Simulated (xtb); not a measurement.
H₄Al₂Br₂O₄, singlet, geometry from GFN2-xTB (such geometries of metal compounds can be far from the true shape); GFN2-xTB with ALPB(dmso) (xtb).

Here is a job for xtb.
```
$ xtb mol.xyz --gfn 2 --alpb dmso --json

# file mol.xyz
12

Al     1.54394372    -0.03427294    -0.01592846
Al    -1.54387121     0.03434458     0.02174116
Br     0.04095161     1.85805360    -0.02771576
O      2.20325404    -0.02996790     1.48059210
H      2.62678664    -0.02870655     2.32255246
O      2.18066230    -0.06729671    -1.52177777
H      2.58767672    -0.08698611    -2.37161633
Br    -0.04105901    -1.85815971     0.01910545
O     -2.16565348     0.06711810     1.53389034
H     -2.56805634     0.08673342     2.38592666
O     -2.21795618     0.03044952    -1.46811707
H     -2.64604411     0.02931780    -2.30776785
```

It wrote (shortened):

```
   ID    Z sym.   atoms
    1   13 Al     1, 2
    2   35 Br     3, 8
    3    8 O      4, 6, 9, 11
    4    1 H      5, 7, 10, 12

           -------------------------------------------------
          |                Calculation Setup                |
           -------------------------------------------------

molecular fragmentation (1/2 indicates fragments):
111111111122
# atoms in fragment 1/2:    10     2
 fragment masses (1/2) :      264.79       17.01
CMA distance (Bohr)    :   5.447
constraining FC (au)   :  0.0500

           -------------------------------------------------
          |                 G F N 2 - x T B                 |
           -------------------------------------------------

      * Solvation model:               ALPB
        Solvent                        dmso
        Parameter file                 internal GFN2-xTB/ALPB
        Dielectric constant                4.6680E+01
        Reference state                gsolv [1 M gas/solution]
        Free energy shift                  7.1947E-03 Eh       4.5147E+00 kcal/mol
        Temperature                        2.9815E+02 K
        Density                            1.1000E+00 kg/L
        Solvent mass                       7.8130E+01 g/mol
        Interaction kernel             P16
        Born radius scaling (c1)           1.7927E+00
        Born radii integrator          GBOBC
        Born offset                        0.0000E+00 a0       0.0000E+00 AA
        H-bond correction              true
        Ion screening                  false
        Surface tension                    1.0000E-05 Eh       1.5569E+01 dyn/cm
        Grid points                               230 per atom

          ...................................................
          :                      SETUP                      :
          :.................................................:
          :  # basis functions                  60          :
          :  # atomic orbitals                  56          :
          :  # shells                           24          :
          :  # electrons                        48          :
          :  max. iterations                   250          :
          :  Hamiltonian                  GFN2-xTB          :
          :  restarted?                      false          :
          :  GBSA solvation                   true          :
          :  PC potential                    false          :
          :  electronic temp.          300.0000000     K    :
          :  accuracy                    1.0000000          :
          :  -> integral cutoff          0.2500000E+02      :
          :  -> integral neglect         0.1000000E-07      :
          :  -> SCF convergence          0.1000000E-05 Eh   :
          :  -> wf. convergence          0.1000000E-03 e    :
          :  Broyden damping             0.4000000          :
          :  net charge                          0          :
          :  unpaired electrons                  0          :
          ...................................................

 iter      E             dE          RMSdq      gap      omega  full diag
   1    -29.1464956 -0.291465E+02  0.183E+01    8.16       0.0  T
   2    -29.2482169 -0.101721E+00  0.768E+00    7.56       1.0  T
   3    -29.2745265 -0.263096E-01  0.574E+00    6.84       1.0  T
   4    -29.2759339 -0.140745E-02  0.214E+00    6.70       1.0  T
   5    -29.2794896 -0.355568E-02  0.846E-01    6.98       1.0  T
   6    -29.2710832  0.840639E-02  0.131E+00    6.64       1.0  T
   7    -29.2797890 -0.870582E-02  0.491E-01    6.81       1.0  T
   8    -29.2803872 -0.598185E-03  0.418E-01    6.96       1.0  T
   9    -29.2809999 -0.612673E-03  0.774E-02    6.87       1.0  T
  10    -29.2810317 -0.317544E-04  0.425E-02    6.88       1.0  T
  11    -29.2810451 -0.134398E-04  0.375E-03    6.88       7.7  T
  12    -29.2810452 -0.701953E-07  0.122E-03    6.89      23.7  T
  13    -29.2810452 -0.627821E-09  0.430E-04    6.89      67.1  T
[...]
         :: total energy             -29.111195902270 Eh    ::
[...]
        27                         -0.1094746              -2.9790
        28                         -0.0957034              -2.6042
        29                         -0.0733076              -1.9948
        30                         -0.0593744              -1.6157
        31                         -0.0269381              -0.7330
        32                         -0.0230662              -0.6277
        33                         -0.0109215              -0.2972
        34                         -0.0101711              -0.2768
        35                          0.0029215               0.0795
       ...                                ...                  ...
        56                          1.4528134              39.5331
      -------------------------------------------------------------
                  HL-Gap            0.2530381 Eh            6.8855 eV
             Fermi-level           -0.3126765 Eh           -8.5084 eV

     #   Z          covCN         q      C6AA      α(0)
     1  13 Al       3.423     0.445    91.702    19.514
     2  13 Al       3.423     0.445    91.702    19.514
     3  35 Br       1.574    -0.132   188.711    22.150
     4   8 O        1.542    -0.558    24.267     6.646
     5   1 H        0.807     0.402     0.480     1.088
     6   8 O        1.542    -0.558    24.271     6.646
     7   1 H        0.807     0.402     0.480     1.089
     8  35 Br       1.574    -0.132   188.711    22.150
     9   8 O        1.542    -0.558    24.265     6.645
    10   1 H        0.807     0.402     0.481     1.089
    11   8 O        1.542    -0.558    24.273     6.646
    12   1 H        0.807     0.402     0.480     1.088

 Mol. C6AA /au·bohr⁶  :       4637.358031
 Mol. C8AA /au·bohr⁸  :     247095.406123
 Mol. α(0) /au        :        114.263769

Wiberg/Mayer (AO) data.
largest (>0.10) Wiberg bond orders for each atom

 ---------------------------------------------------------------------------
     #   Z sym  total        # sym  WBO       # sym  WBO       # sym  WBO
 ---------------------------------------------------------------------------
     1  13 Al   4.044 --     4 O    1.337     6 O    1.337     3 Br   0.598
                             8 Br   0.598     2 Al   0.108
     2  13 Al   4.044 --     9 O    1.337    11 O    1.337     3 Br   0.598
                             8 Br   0.598     1 Al   0.108
     3  35 Br   1.389 --     1 Al   0.598     2 Al   0.598
     4   8 O    2.222 --     1 Al   1.337     5 H    0.800
     5   1 H    0.838 --     4 O    0.800
     6   8 O    2.222 --     1 Al   1.337     7 H    0.800
     7   1 H    0.838 --     6 O    0.800
     8  35 Br   1.389 --     1 Al   0.598     2 Al   0.598
     9   8 O    2.222 --     2 Al   1.337    10 H    0.800
    10   1 H    0.838 --     9 O    0.800
    11   8 O    2.222 --     2 Al   1.337    12 H    0.800
    12   1 H    0.838 --    11 O    0.800
 ---------------------------------------------------------------------------

Topologies differ in total number of bonds
Writing topology from bond orders to xtbtopo.mol

molecular dipole:
                 x           y           z       tot (Debye)
 q only:        0.000       0.000       0.004
   full:        0.000       0.000       0.014       0.035
molecular quadrupole (traceless):
                xx          xy          yy          xz          yz          zz
 q only:        3.091      -0.381     -14.237       0.109       0.318      11.145
  q+dip:        7.813      -0.857     -31.124       0.207       0.682      23.311
   full:       11.375      -0.893     -29.105       0.093       0.588      17.729

           -------------------------------------------------
          | TOTAL ENERGY              -29.111195902270 Eh   |
          | GRADIENT NORM               0.014213929114 Eh/α |
          | HOMO-LUMO GAP               6.885515962925 eV   |
           -------------------------------------------------

normal termination of xtb
```
